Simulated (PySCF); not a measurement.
## Electronic structure of Pa⁵⁴⁺ (protactinium, charge +54) at the UHF level

Configuration: [Kr] 4d1, 2D determinant. Calculation: PySCF 2.14, in an uncontracted even-tempered set (18 s from 7.4 bohr⁻², ratio 2.5; 14 p from 9.7 bohr⁻², ratio 2.5; 8 d from 9.7 bohr⁻², ratio 2.5; 4 f from 39 bohr⁻², ratio 2.7; 3 g from 59 bohr⁻², ratio 2.7); the spin-free X2C one-electron Hamiltonian (Gaussian nucleus).

| Property | Result |
| --- | --- |
| Total energy | -24988.425348 hartree |
| One-electron energy | -29335.1123 hartree |
| Hartree (Coulomb) energy | 4698.8771 hartree |
| Exchange energy | -352.1902 hartree |
| ⟨S²⟩ | 0.7502 |
| ⟨L²⟩ | 6.002 |
| Sum of ⟨r⟩ | 5.812 bohr |
| Sum of ⟨r²⟩ | 1.442 bohr² |
| Traceless quadrupole moment −½Σ⟨3z² − r²⟩ along its main axis | 0.0305 e·bohr² |

| shell | electrons | mean orbital energy (eV) | spread (eV) | rms radius, mean of both spins (bohr) |
| --- | --- | --- | --- | --- |
| 1s α | 1 | -116224.6 | 0 | 0.0155 |
| 1s β | 1 | -116224.6 | 0 | 0.0155 |
| 2s α | 1 | -24202.3 | 0 | 0.0628 |
| 2s β | 1 | -24199.2 | 0 | 0.0628 |
| 2p α | 3 | -20814.0 | 0.751 | 0.0591 |
| 2p β | 3 | -20810.7 | 3.242 | 0.0591 |
| 3s α | 1 | -8253.8 | 0 | 0.158 |
| 3s β | 1 | -8252.4 | 0 | 0.158 |
| 3p α | 3 | -7284.8 | 3.228 | 0.162 |
| 3p β | 3 | -7283.1 | 5.049 | 0.162 |
| 3d α | 5 | -6387.7 | 8.542 | 0.148 |
| 3d β | 5 | -6384.4 | 5.920 | 0.148 |
| 4s α | 1 | -3874.0 | 0 | 0.318 |
| 4s β | 1 | -3866.2 | 0 | 0.318 |
| 4p α | 3 | -3503.7 | 4.553 | 0.335 |
| 4p β | 3 | -3494.5 | 6.844 | 0.335 |
| 4d α | 1 | -3160.6 | 0 | 0.332 |

Spin-orbit coupling, absent here, splits the open shell strongly.

Densities and radii are taken from the X2C orbitals without a picture-change correction, which distorts them close to the nucleus.

Spin-orbit constants ζ (cm⁻¹) from the X2C one-electron operator on these orbitals: bare nucleus, nucleus screened by l(l+1)(2l+1)/3 electrons, and screened by the Breit-Pauli mean field of the electrons.

```json
{"shell": "2p", "bare": "17340000", "screened nucleus": "16960000", "mean field": "16850000"}
{"shell": "3p", "bare": "4177000", "screened nucleus": "4085000", "mean field": "4060000"}
{"shell": "3d", "bare": "634600", "screened nucleus": "564900", "mean field": "553300"}
{"shell": "4p", "bare": "1378000", "screened nucleus": "1348000", "mean field": "1340000"}
{"shell": "4d", "bare": "207800", "screened nucleus": "185000", "mean field": "181700"}
```

To first order the Landé constant is A = 181700 cm⁻¹, so the lowest level has J = 3/2 and lies 33.8 eV below the centre of the term. First order in ζ underestimates the shift of the j = l − 1/2 level at high Z.
